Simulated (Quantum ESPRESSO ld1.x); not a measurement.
Spin polarisation of the 5f10 shell in the californium ion Cf2+. Start: [Rn] 5f(up 5, down 5); electrons of 5f are moved from spin down to spin up, other shells keep equal spins. All-electron calculation, non-relativistic Kohn-Sham, LDA (Slater exchange, Perdew-Zunger correlation), spin-polarised, spherical densities, point nucleus. Program: ld1.x of Quantum ESPRESSO 7.5.

moment (Bohr magnetons)  E - E(0) (eV)  e(5f up) (eV)  e(5f down) (eV)  6p down minus up (eV)  6s down minus up (eV)  5d down minus up (eV)
0                                0.000        -25.067          -25.067                  0.000                  0.000                  0.000
1                               -0.136        -25.332          -24.786                  0.271                  0.345                  0.587
2                               -0.546        -25.583          -24.491                  0.543                  0.690                  1.175
3                               -1.228        -25.819          -24.181                  0.815                  1.036                  1.763
4                               -2.184        -26.041          -23.855                  1.089                  1.385                  2.351

At moment 4 the spin-polarisation energy is -2.184 eV and the 5f exchange splitting 2.186 eV, that is 0.547 eV per Bohr magneton; E = -I m^2/4 would give I = 0.546 eV.

Time and hardware: 5 timed runs behind this needed 1.3 to 1.9 s of wall time each (median 1.5 s), on one thread (processor not recorded).
